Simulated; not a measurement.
Gas-phase electronic energies from the program, PBE0-D4/def2-TZVP geometries. CCSD(T)/CBS adds triple-zeta CCSD(T) − MP2 to the extrapolated MP2 energy (def2 sets, frozen cores). Functionals use def2-TZVPP. For Ga outer-core shells are correlated without core-valence functions, which leaves a few kJ/mol of doubt a bond. Scalar relativity is left out up to krypton. Each species was taken in one conformer, which may not be the lowest.

`CCB(S)O[SiH3]` + `[NH2][GaH2]` → `CC[NH][GaH2]` + `[SiH3]OBS`  (substitution at a C–B bond)

```csv
level,ΔE (kJ/mol)
B2PLYP,68.6
CCSD/CBS(def2),73.8
```

(1) What does CCSD(T)/CBS give? (An estimate is asked.)

Largest T1 diagnostic among the species: 0.014.

Answers

(1) Computed: +73.2 kJ/mol. The listed levels differ from it by -4.6, 0.6 kJ/mol.

From PBE to PBE0 (25 % exact exchange), in def2-TZVPP and without D4, ΔE moves by +4.3 kJ/mol.

CCSD(T)/CBS has its own doubt, a few kJ/mol and more with outer-core shells, so smaller differences from it don't rank the levels.

Wall times of runs on species here: PBE0-D4/def2-TZVP vibrational analysis (3 runs), 11 s to 5.7 min each. They ran on 2 to 4 threads of AMD EPYC 9R45 or Intel Xeon at 2.5 GHz (where recorded). Some shared hosts; development build.
